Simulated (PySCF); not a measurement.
## C₆ coefficients of unlike pairs at TPSSh

Calculated with PySCF 2.14 from the dipole response of each species, C₆(A,B) = (3/π) ∫ α_A(iu) α_B(iu) du, in atomic units, from isotropic polarisabilities. For ions this is the dispersion term alone; charge-induced terms of lower order in 1/R come first.

| species | configuration | basis | relativity | α (bohr³) | C₆ (like pair) |
| --- | --- | --- | --- | --- | --- |
| Fr | [Rn] 7s1 (2S) | aug-cc-pVDZ-X2C (9s8p6d1f) | spin-free X2C | 489.0 | 9610 |
| Al⁺ | [Ne] 3s2 (1S) | dyall-av3z (19s12p3d2f) | spin-free X2C | 25.32 | 132.1 |
| Ne | [Ne] (1S) | aug-cc-pV5Z (7s6p5d4f3g2h) | none | 2.835 | 6.888 |

(1) Estimate C₆ for Al⁺ with Fr.

No spin-orbit coupling is included.

The other pairs:

```
   pair     C₆
Ne, Al⁺  23.73
 Ne, Fr  123.0
```

## Answers

(1) The integral gives 880.4. The combination rule 2 C_A C_B / (C_A α_B/α_A + C_B α_A/α_B) gives 832.9 and the geometric mean 1127.
